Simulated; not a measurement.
The thallium ion Tl3+, configuration [Xe] 4f14 5d10 (the NIST ground configuration). All-electron calculation, Dirac Kohn-Sham, PBE, spin-unpolarised, spherical densities, point nucleus. Program: a radial shooting solver on a logarithmic mesh with Libxc functionals.

Unscreened Slater integrals over Kohn-Sham orbitals (eV). Large and small components are both included. Empty in this configuration: 6s1/2.

integral,value
"F0(5d5/2,5d5/2)",18.073
"F2(5d5/2,5d5/2)",9.4350
"F4(5d5/2,5d5/2)",6.2809
"F0(5d5/2,5d3/2)",18.369
"F2(5d5/2,5d3/2)",9.5833
"G2(5d5/2,5d3/2)",9.5685
"G4(5d5/2,5d3/2)",6.3736
"F0(5d5/2,5p3/2)",20.270
"F2(5d5/2,5p3/2)",10.220
"G1(5d5/2,5p3/2)",12.498
"G3(5d5/2,5p3/2)",7.7588
"F0(5d5/2,5p1/2)",20.872
"G3(5d5/2,5p1/2)",7.0980
"F0(5d5/2,6s1/2)",13.103
"G2(5d5/2,6s1/2)",3.0950
"F0(5d3/2,5d3/2)",18.683
"F2(5d3/2,5d3/2)",9.7578
"F0(5d3/2,5p3/2)",20.709
"F2(5d3/2,5p3/2)",10.577
"G1(5d3/2,5p3/2)",13.133
"G3(5d3/2,5p3/2)",8.1562
"F0(5d3/2,5p1/2)",21.363
"G1(5d3/2,5p1/2)",12.198
"F0(5d3/2,6s1/2)",13.192
"G2(5d3/2,6s1/2)",2.8464
"F0(5p3/2,5p3/2)",23.657
"F2(5p3/2,5p3/2)",12.752
"F0(5p3/2,5p1/2)",24.713
"G2(5p3/2,5p1/2)",12.918
"F0(5p3/2,6s1/2)",13.723
"G1(5p3/2,6s1/2)",1.2207
"F0(5p1/2,5p1/2)",25.984
"F0(5p1/2,6s1/2)",13.884
"G1(5p1/2,6s1/2)",0.94800
"F0(6s1/2,6s1/2)",11.227

Timing: the calculation behind this took 0.19 s of wall time on one thread of Intel Xeon Platinum 8375C. The host was shared with other jobs.
